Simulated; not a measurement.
Species: Zn3+. Configuration: [Ne] 3s2 3p5.75 3d9 4p0.25 (fractional occupations, a model configuration). All-electron calculation, Dirac Kohn-Sham, LDA (Slater exchange, VWN5 correlation), spin-unpolarised, spherical densities, point nucleus; open shells fill j = l - 1/2 first. Program: a radial shooting solver on a logarithmic mesh with Libxc functionals.

X-ray form factor f0, the Fourier transform of the density (f0(0) = 27):

sin(theta)/lambda (1/angstrom)  f0 (electrons)
0.05                                    26.749
0.1                                     26.032
0.15                                    24.939
0.2                                     23.584
0.25                                    22.070
0.3                                     20.484
0.4                                     17.360
0.5                                     14.576
0.6                                     12.288
0.8                                      9.171
1                                        7.456
1.25                                     6.274
1.5                                      5.459
2                                        4.046

The run behind this needed 0.15 s (wall time) on one thread of Arm Neoverse N1. The host was shared with other jobs.
